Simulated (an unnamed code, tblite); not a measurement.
Cost and result up the ladder for AlMe2Cl (C2H6AlCl) (10 atoms). Charge 0, multiplicity 1. Geometry: PBE-D4/def2-SVP.

| atom | x (Å) | y (Å) | z (Å) |
| --- | --- | --- | --- |
| Al1 | -0.418 | -0.030 | -0.478 |
| C2 | -1.055 | -0.489 | 1.315 |
| H3 | -0.982 | 0.390 | 1.992 |
| H4 | -0.427 | -1.286 | 1.767 |
| H5 | -2.108 | -0.835 | 1.318 |
| C6 | 1.414 | 0.517 | -0.902 |
| H7 | 2.122 | -0.319 | -0.716 |
| H8 | 1.740 | 1.356 | -0.250 |
| H9 | 1.531 | 0.832 | -1.958 |
| Cl10 | -1.818 | -0.136 | -2.087 |

The unnamed code on 4 threads of Arm Neoverse V1 on a shared host; xTB runs through tblite. Times are rough, summed over both states, and most runs start from the orbitals of an earlier one. PBE0-D4/def2-TZVP serves as the yardstick here, not as an exact answer. The other state is a triplet.

The xTB rows come from tblite.

xTB has no spin-polarisation term.

| level | functions | wall time | vertical triplet (eV) | difference from PBE0-D4/def2-TZVP (eV) |
| --- | --- | --- | --- | --- |
| GFN1-xTB | 38 | – | 5.07 | -0.31 |
| GFN2-xTB | 32 | – | 4.56 | -0.82 |
| PBE-D4/def2-TZVP | 172 | 4.5 s | 4.96 | -0.42 |
| PBE0-D4/def2-TZVP | 172 | 6.1 s | 5.39 | 0.00 |
| r2SCAN-D4/def2-TZVP (with forces) | 172 | 9.9 s | 5.14 | -0.24 |
